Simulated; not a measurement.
Consider the redistribution: `C=NB(F)Cl` + `C#[C][Zr]([F])([Cl])[Cl]` → `C=NB(F)F` + `C#[C][Zr]([Cl])([Cl])[Cl]`.

Isolated molecules relaxed with PBE0-D4/def2-TZVP; ΔE leaves out vibrations. CCSD(T)/CBS is the MP2 limit (def2-TZVPP, def2-QZVPP) plus CCSD(T) − MP2 in def2-TZVPP, frozen cores. Functionals use def2-TZVPP. def2 core potentials past Kr. For Zr outer-core shells are correlated without core-valence functions, which leaves a few kJ/mol of doubt a bond. One conformer a species, not always the lowest.

CCSD(T)/CBS gives -10.1 kcal/mol.

Problem. Another level gave -6.4 kcal/mol. Which?
A. BHLYP/def2-TZVPP
B. HF/def2-TZVPP
C. PBE-D4/def2-TZVPP
D. ωB97M-V/def2-TZVPP

Solution. C. PBE-D4 -6.4, ωB97M-V -8.3, BHLYP -10.7, HF/def2-TZVPP -13.4 kcal/mol.

Largest T1 diagnostic among the species: 0.016.

In def2-TZVPP, CCSD(T) changes the Hartree–Fock value by +2.9 kcal/mol (the triples alone add +0.2 kcal/mol) and MP2 changes it by +2.6 kcal/mol. From PBE to PBE0 (25 % exact exchange), in def2-TZVPP and without D4, ΔE moves by −2.2 kcal/mol. Leaving LDA and LC-ωPBE aside and taking each functional with its dispersion term where it has one, the values, not all of them listed here, spread over 5.7 kcal/mol, from BHLYP-D4 to revPBE-D4. LDA lies −1.2 kcal/mol from PBE without D4.

CCSD(T)/CBS has its own doubt, a few kJ/mol and more with outer-core shells, so smaller differences from it don't rank the levels.

Wall-clock times of runs on species here (7 atoms): revPBE-D4/def2-TZVPP single point (4 runs), 1.6 to 3.2 s each; PBE0-D4/def2-TZVPP single point (4 runs), 2.1 to 5.5 s each; MP2/def2-QZVPP single point (4 runs), 14 to 21 s each; CCSD(T)/def2-TZVPP single point (4 runs), 71 s to 5.7 min each. They ran on 2 to 4 threads of Arm Neoverse V1 or Arm Neoverse V2. The hosts were shared with other jobs. The program was a development build.
